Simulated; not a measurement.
Reactions of CH$_{3}$F$_{3}$OSn, SMILES `C[O][Sn]([F])([F])[F]`.

Computed with an electronic-structure code on PBE0-D4/def2-TZVP structures; ΔE is electronic, products minus reactants. CBS: MP2 limit from def2 TZ/QZ plus the TZ coupled-cluster correction, frozen cores. This one scheme is used for every species. Functionals use def2-TZVPP. Elements past krypton have def2 core potentials. For Br, Ge, Sn outer-core shells are correlated without core-valence functions, which leaves a few kJ/mol of doubt a bond. Scalar relativity is left out up to krypton. Each species was taken in one conformer, which may not be the lowest.

```tsv
reaction	CCSD/CBS(def2) (kJ/mol)	LDA (SPW92) (kJ/mol)	RPA@PBE/def2-TZVPP (kJ/mol)	revPBE-D4 (kJ/mol)
`C[O][Sn]([F])([F])[F]` + `CO[Si]O` → `CO[Si]OC` + `[OH][Sn]([F])([F])[F]`	11	7	12	5
`C[O][Sn]([F])([F])[F]` + HBr → `[F][Sn]([F])([F])[Br]` + CH₃OH	-77	-77	-64	-75
`C[O][Sn]([F])([F])[F]` + NH₃ → `[NH2][Sn]([F])([F])[F]` + CH₃OH	6	0	7	8
`C[O][Sn]([F])([F])[F]` + `Oc1ccccc1` → `Cc1ccccc1O` + `[OH][Sn]([F])([F])[F]`	-69	-77	-63	-69
`C[O][Sn]([F])([F])[F]` + `CO[SiH2][GeH3]` → `C[O][Sn]([F])([F])[GeH3]` + `CO[SiH2]F`	-181	-179	-171	-158
`C[O][Sn]([F])([F])[F]` + `O[SiH3]` → `[F][Sn]([F])([F])[O][SiH3]` + CH₃OH	-17	-5	-14	-6
```

Q: Give the CCSD(T)/CBS values in the same order. (Best estimate.)

A: Computed: 11, -75, 8, -70, -178, -15 kJ/mol.

Largest T1 diagnostic: 0.015, for `[OH][Sn]([F])([F])[F]`.

Wall times of runs on species here (2 to 16 atoms): revPBE-D4/def2-TZVPP single point (16 runs), 0.56 to 8.5 s each on 2 to 8 threads, plus one NVIDIA H100 GPU for 3 of the runs; PBE0-D4/def2-TZVP vibrational analysis (16 runs), 3.5 s to 2.8 min each on 2 to 8 threads, plus one NVIDIA H100 GPU for 3 of the runs. They ran on various AMD EPYC and Arm Neoverse processors (where recorded). Some hosts and some GPUs were shared with other jobs. The program was a development build.
